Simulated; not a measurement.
Results of a calculation; reference values are marked as such.
Ra, 88 electrons, occupied as [Rn] 7s2. Code: a radial shooting solver on a logarithmic mesh with Libxc functionals. Model: scalar-relativistic Kohn-Sham, BLYP, spin-polarised, spherical densities, finite nucleus; Fermi nuclear charge, rms radius 5.7211 fm.

Local quantities along the radius. ELF = 1/(1 + alpha^2) is the electron localisation function; alpha = (tau - tau_W)/tau_unif compares the Pauli kinetic energy density with that of the uniform gas (summed over spins). tau is taken from the large components.

```
   r/bohr * ELF (the largest magnitude, 1, reaches the edge; | marks zero)
0.0009264 |                                                      *
 0.001276 |                                                      *
 0.001771 |                                                      *
 0.002439 |                                                      *
 0.003386 |                                                      *
 0.004662 |                                                      *
 0.006472 |                                                     *
 0.008913 |                                                   *
  0.01237 |                                        *
  0.01704 |                      *
  0.02365 |                   *
  0.03257 |                                 *
  0.04522 |                                        *
  0.06227 |                            *
  0.08645 |                   *
    0.119 |                                    *
   0.1653 |                               *
   0.2276 |                *
   0.3159 |                                     *
   0.4351 |                              *
    0.604 |                  *
   0.8318 |                                   *
    1.155 |                       *
     1.59 |                         *
    2.207 |                                   *
     3.04 |              *
     4.22 |                   *
    5.811 |                                                   *
    8.067 |                                                      *
    11.11 |                                                      *
    15.42 |                                                      *
```

On this mesh the ELF has minima near r = 0.020, 0.086, 0.23, 0.60, 1.4, 3.6 bohr, which separate the shells, and maxima near 0.045 (0.74), 0.14 (0.70), 0.37 (0.71), 0.83 (0.66), 2.2 (0.66).

Self-consistent cycle (total energy in hartree, residual of the potential): 1: -24962.32776, 9e+00; 2: -24964.39222, 5e+00; 3: -24964.30440, 9e-01; 4: -24964.11377, 5e-02; 5: -24964.12484, 2e-02; 6: -24964.12739, 1e-02; 7: -24964.12743, 2e-03; 8: -24964.12745, 8e-05; 9: -24964.12745, 4e-05; 10: -24964.12745, 2e-05; 11: -24964.12745, 1e-06; 12: -24964.12745, 3e-08; 13: -24964.12745, 1e-08.

The run behind this needed 0.45 s on one thread (processor not recorded).
